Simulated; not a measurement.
The gradient vanishes at this geometry of FH4O2Si2 (point group C1).

```xyz
9

F      2.7493     0.1781     0.7816
O     -1.2502    -0.5795    -1.1639
O     -1.0291     0.8416     1.1939
Si    -0.4629    -0.4090     0.2776
Si     1.7758    -0.2091    -0.4556
H     -2.1811    -0.8218    -1.1630
H     -0.9167     1.7404     0.8712
H     -0.6725    -1.5817     1.1532
H      1.9872     0.8410    -1.4950
```
Charge 0, spin multiplicity 2.

Task: Minimum or saddle, according to B3LYP (VWN5)/def2-TZVP, unrestricted?

Result: Minimum. Modes (cm⁻¹): 42, 102, 196, 215, 232, 292, 363, 413, 527, 731, 775, 785, 832, 837, 892, 902, 931, 2158, 2237, 3843, 3852. Another start of this set ends 35.2 kcal/mol lower at this level (O[Si@@H](F)O[SiH2]; C1). At this point <S²> = 0.75.
